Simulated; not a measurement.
Consider the substitution at a C–O bond: `CCOC` + `[OH][Ti]([SH])([Cl])[Cl]` → `C[S][Ti]([OH])([Cl])[Cl]` + `CCO`.

Calculated with an electronic-structure code (gas phase, PBE0-D4/def2-TZVP geometries, no zero-point term in ΔE). CBS: MP2 limit from def2 TZ/QZ plus the TZ coupled-cluster correction, frozen cores. Functionals use def2-TZVPP. B3LYP here is the variant with VWN-RPA as its local correlation; programs differ in this. For Ti outer-core shells are correlated without core-valence functions, which leaves a few kJ/mol of doubt a bond. Scalar relativity is left out up to krypton. Each species was taken in one conformer, which may not be the lowest.

```
             level  ΔE (kJ/mol)  difference from CCSD(T)/CBS
            PBE-D4        -31.5                          2.1
         r2SCAN-D4        -28.3                          5.3
           PBE0-D4        -30.4                          3.2
          B3LYP-D4        -27.5                          6.1
           ωB97X-V        -24.6                          9.0
           ωB97M-V        -27.1                          6.5
            B2PLYP        -27.4                          6.2
               PBE        -28.3                          5.3
            r2SCAN        -27.5                          6.1
              PBE0        -27.4                          6.2
             B3LYP        -22.1                         11.5
     HF/def2-TZVPP        -12.8                         20.8
    MP2/def2-TZVPP        -35.1                         -1.5
SCS-MP2/def2-TZVPP        -29.6                          4.0
   CCSD/def2-TZVPP        -24.5                          9.1
CCSD(T)/def2-TZVPP        -28.2                          5.4
     HF/def2-QZVPP        -12.5                         21.1
    MP2/def2-QZVPP        -38.1                         -4.5
SCS-MP2/def2-QZVPP        -32.6                          1.0
      HF/CBS(def2)        -12.5                         21.1
     MP2/CBS(def2)        -40.5                         -6.9
    CCSD/CBS(def2)        -29.8                          3.8
       CCSD(T)/CBS        -33.6                            0
```

Largest T1 diagnostic among the species: 0.026, so the coupled-cluster value is less sure than usual.

In def2-TZVPP, CCSD(T) changes the Hartree–Fock value by −15.5 kJ/mol (the triples alone add −3.8 kJ/mol) and MP2 changes it by −22.4 kJ/mol. The D4 term adds −5.4 kJ/mol with B3LYP and −2.9 kJ/mol with PBE0; it sums over pairs of atoms, weighted by their polarisabilities, and B3LYP, whose exchange is more repulsive, gets the larger term.

CCSD(T)/CBS has its own doubt, a few kJ/mol and more with outer-core shells, so smaller differences from it don't rank the levels.

Wall-clock times of runs on species here (7 to 12 atoms): PBE-D4/def2-TZVPP single point (4 runs), 2.1 to 6 s each on 2 to 4 threads, plus one NVIDIA H100 GPU for one of the runs; B3LYP-D4/def2-TZVPP single point (4 runs), 2.5 to 8 s each on 2 to 4 threads, plus one NVIDIA H100 GPU for one of the runs; MP2/def2-QZVPP single point (4 runs), 6.5 to 48 s each on 2 to 4 threads, plus one NVIDIA H100 GPU for one of the runs; PBE0-D4/def2-TZVP vibrational analysis (3 runs), 63 s to 5.2 min each on 2 to 4 threads. They ran on AMD EPYC 7R13 or Arm Neoverse V2 (where recorded). Some hosts and some GPUs were shared with other jobs. The program was a development build.
